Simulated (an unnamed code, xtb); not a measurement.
One start, two levels: Cl4HSi2 (intended: SMILES Cl[Si](Cl)[SiH](Cl)Cl), torsions set: Cl1-Si2-Si4-Cl5 = 90 deg.

```xyz
7

Cl     1.4513     0.9353    -2.2553
Si     0.2782     1.2226    -0.6147
Cl    -1.4845     1.9674    -1.3110
Si     0.0101    -0.7292     0.5965
Cl     1.5191    -0.7730     1.9437
Cl    -1.7398    -0.5361     1.5976
H     -0.0344    -2.0871     0.0431
```
Charge 0, spin multiplicity 2.

With GFN2-xTB as run in xtb the first stationary point (minimum) lies 0.021 eV below the start; the intended bonds are there; point group Cs.

Question: What does B3LYP (VWN5)/def2-TZVP, unrestricted as run in the unnamed code give from the same start?

Answer: The same connectivity: the first stationary point (minimum) lies 0.163 eV below the start; the intended bonds are there; point group Cs.
Distances (Å): Cl1–Si2 2.073, Si2–Cl3 2.073, Si2–Si4 2.378, Si4–Cl5 2.058, Si4–Cl6 2.058, Si4–H7 1.477; angles (°): Cl1–Si2–Cl3 108.9, Cl1–Si2–Si4 108.3, Cl3–Si2–Si4 108.3, Si2–Si4–Cl5 107.9, Si2–Si4–Cl6 107.8, Si2–Si4–H7 114.7, Cl5–Si4–Cl6 110.2, Cl5–Si4–H7 108.1, Cl6–Si4–H7 108.2. GFN2-xTB: This xTB method has no spin polarisation; the multiplicity only sets the occupations.
B3LYP (VWN5): <S²> = 0.75. Bonds are judged by distance (1.2 times the sum of covalent radii, 1.32 for bridging hydrogen, 1.5 where pieces are held stiffly; atoms across a flat four-ring of two O, N, S or halogen bridges, and doubly bridged s-block atoms, are not joined).
